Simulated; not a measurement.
The input (input.yaml):

```yaml
crystal:
  periodic: [false, false, false]
  atoms:
    - { symbol: Si, position_ang: [0.0, 0.0, 0.0] }
    - { symbol: H, position_ang: [0.0, 0.0, 1.81] }
    - { symbol: H, position_ang: [1.3768, 0.0, -0.4862] }
    - { symbol: F, position_ang: [-0.7489, 1.2974, -0.5295] }
    - { symbol: F, position_ang: [-0.7489, -1.2974, -0.5295] }
    - { symbol: F, position_ang: [-1.7936, 0.0, 0.596] }
    - { symbol: H, position_ang: [-0.9735, 0.0, 1.693] }
basis:
  gaussian: { orbitals: def2-SVP }
hamiltonian:
  xc: pbe0
relax:
  f_tol: 0.15
  max_steps: 25
  restrain:
    - { distance: [0, 5], at: 1.59, k: 30.0 }
    - { distance: [6, 1], at: 0.66, k: 30.0 }
    - { distance: [0, 1], at: 2.66, k: 30.0 }
    - { distance: [6, 5], at: 2.12, k: 30.0 }
```

Run as:

```bash
$ dft run input.yaml --threads 1 --pin off --max-ram 2048MiB --backend cpu --events-out ev --progress --plain --runs-dir out
```

Hardware: 1 thread of AMD EPYC 9R45 96-Core Processor (Zen 5), on a shared host.

Question: Roughly how long does this run take, and how much memory?

Answer: 11 s, with a peak of 0.17 GiB, for 9 ionic steps.
